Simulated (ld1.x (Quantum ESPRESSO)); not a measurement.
Pu ultrasoft: all-electron and pseudo phase curves

ld1.x (Quantum ESPRESSO) 7.5 input, shortened:

```
&input
   title='Pu', zed=94., rel=2, dft='PBE', iswitch=3,
   config='[Rn] 5f6 6d0 7s0 7p0', rel_dist='average'
 /
 &inputp
   pseudotype=3, tm=.true., lloc=-1, rcloc=3.75,
   nlcc=.true.,
   which_augfun='PSQ', rmatch_augfun=1.10
 /
8
6S  1  0   2.00   0.00  2.25  2.50  0.0
7S  2  0   0.00   0.00  2.25  2.50  0.0
6P  2  1   6.00   0.00  2.25  2.85  0.0
7P  3  1   0.00   0.00  2.25  2.85  0.0
6D  3  2   0.00   0.00  3.10  4.15  0.0
6D  3  2   0.00   2.05  3.10  4.15  0.0
5F  4  3   6.00   0.00  1.15  1.55  0.0
5F  4  3   0.00  -0.92  1.15  1.55  0.0
 &test
   configts(1)='5f6 6s2 6p6 6d0 7s0 7p0'
 /
```

Open shells are filled in proportion to 2j + 1 (rel_dist='average').

The phase is arctan(r·u′/u) with u = r·R(r), unwrapped; energies in Ry, scanned from -7 to 5 Ry. A pole is an energy at which the radial function vanishes at the test radius. The pseudo phase is shifted by a multiple of π to meet the all-electron one at the reference energy, and phase errors are pseudo minus all-electron; the curves can meet again beyond the range given. Levels narrower than the energy grid can be missing from the lists of poles. n/a: not evaluated, since a narrow level or a reset projector energy made the automatic matching unsafe.

**Question.** For each channel, where are the poles, and over which energies does the pseudopotential scatter like the atom?

**Answer.**

| channel | radius (bohr) | reference energy (Ry) | poles, all-electron | poles, pseudo | unbroken range about the reference energy with phases within 0.05 rad | phase error 1 Ry above the reference energy (rad) |
| --- | --- | --- | --- | --- | --- | --- |
| s | 4.48 | -1.07 | -0.71, 2.26 | -0.70, 2.63 | below 0.3 | +0.011 |
| p1/2 | 4.48 | -0.79 | -3.16, -0.18, 2.94 | -3.16, -0.17, 3.44 | below 0.8 | +0.006 |
| p3/2 | 4.48 | -0.69 | -2.44, 0.18, 3.52 | -2.44, 0.19, 4.01 | below 1.3 | +0.003 |
| d3/2 | 4.48 | -1.00 | -0.87, 1.34, 4.94 | -0.87, 1.36 | below -0.2 | +0.142 |
| d5/2 | 4.48 | -0.95 | -0.80, 1.44 | -0.80, 1.46 | below -0.1 | +0.112 |
| f5/2 | 4.48 | -1.15 | 0.74, 3.44 | 0.79, 4.30 | n/a | n/a |
| f7/2 | 4.48 | -1.07 | -1.06, 0.76, 3.48 | -1.06, 0.81, 4.35 | below 1.4 | +0.023 |

Phases in the s channel:

```json
{"E (Ry)": "-7.00", "all-electron": "1.479", "pseudo": "1.479"}
{"E (Ry)": "-6.74", "all-electron": "1.477", "pseudo": "1.477"}
{"E (Ry)": "-6.48", "all-electron": "1.474", "pseudo": "1.474"}
{"E (Ry)": "-6.22", "all-electron": "1.472", "pseudo": "1.472"}
{"E (Ry)": "-5.96", "all-electron": "1.469", "pseudo": "1.469"}
{"E (Ry)": "-5.70", "all-electron": "1.466", "pseudo": "1.466"}
{"E (Ry)": "-5.44", "all-electron": "1.463", "pseudo": "1.463"}
{"E (Ry)": "-5.18", "all-electron": "1.460", "pseudo": "1.460"}
{"E (Ry)": "-4.92", "all-electron": "1.456", "pseudo": "1.456"}
{"E (Ry)": "-4.66", "all-electron": "1.451", "pseudo": "1.451"}
{"E (Ry)": "-4.40", "all-electron": "1.448", "pseudo": "1.448"}
{"E (Ry)": "-4.14", "all-electron": "1.442", "pseudo": "1.442"}
{"E (Ry)": "-3.88", "all-electron": "1.436", "pseudo": "1.436"}
{"E (Ry)": "-3.62", "all-electron": "1.429", "pseudo": "1.429"}
{"E (Ry)": "-3.36", "all-electron": "1.420", "pseudo": "1.420"}
{"E (Ry)": "-3.10", "all-electron": "1.410", "pseudo": "1.410"}
{"E (Ry)": "-2.84", "all-electron": "1.397", "pseudo": "1.397"}
{"E (Ry)": "-2.58", "all-electron": "1.381", "pseudo": "1.381"}
{"E (Ry)": "-2.32", "all-electron": "1.358", "pseudo": "1.358"}
{"E (Ry)": "-2.06", "all-electron": "1.324", "pseudo": "1.324"}
{"E (Ry)": "-1.80", "all-electron": "1.265", "pseudo": "1.266"}
{"E (Ry)": "-1.54", "all-electron": "1.129", "pseudo": "1.130"}
{"E (Ry)": "-1.28", "all-electron": "0.451", "pseudo": "0.454"}
{"E (Ry)": "-1.02", "all-electron": "-1.257", "pseudo": "-1.257"}
{"E (Ry)": "-0.76", "all-electron": "-1.544", "pseudo": "-1.542"}
{"E (Ry)": "-0.50", "all-electron": "-1.651", "pseudo": "-1.648"}
{"E (Ry)": "-0.24", "all-electron": "-1.732", "pseudo": "-1.726"}
{"E (Ry)": "0.02", "all-electron": "-1.832", "pseudo": "-1.816"}
{"E (Ry)": "0.28", "all-electron": "-2.026", "pseudo": "-1.972"}
{"E (Ry)": "0.54", "all-electron": "-2.700", "pseudo": "-2.410"}
{"E (Ry)": "0.80", "all-electron": "-4.028", "pseudo": "-3.689"}
{"E (Ry)": "1.06", "all-electron": "-4.418", "pseudo": "-4.306"}
{"E (Ry)": "1.32", "all-electron": "-4.551", "pseudo": "-4.492"}
{"E (Ry)": "1.58", "all-electron": "-4.619", "pseudo": "-4.577"}
{"E (Ry)": "1.84", "all-electron": "-4.663", "pseudo": "-4.628"}
{"E (Ry)": "2.10", "all-electron": "-4.695", "pseudo": "-4.663"}
{"E (Ry)": "2.36", "all-electron": "-4.722", "pseudo": "-4.690"}
{"E (Ry)": "2.62", "all-electron": "-4.748", "pseudo": "-4.712"}
{"E (Ry)": "2.88", "all-electron": "-4.774", "pseudo": "-4.732"}
{"E (Ry)": "3.14", "all-electron": "-4.804", "pseudo": "-4.751"}
{"E (Ry)": "3.40", "all-electron": "-4.845", "pseudo": "-4.771"}
{"E (Ry)": "3.66", "all-electron": "-4.909", "pseudo": "-4.793"}
{"E (Ry)": "3.92", "all-electron": "-5.042", "pseudo": "-4.820"}
{"E (Ry)": "4.18", "all-electron": "-5.497", "pseudo": "-4.856"}
{"E (Ry)": "4.44", "all-electron": "-7.027", "pseudo": "-4.911"}
{"E (Ry)": "4.70", "all-electron": "-7.529", "pseudo": "-5.012"}
{"E (Ry)": "4.96", "all-electron": "-7.667", "pseudo": "-5.267"}
```

Timing: the calculation behind this took 3.1 s (wall time) on one thread (processor not recorded).
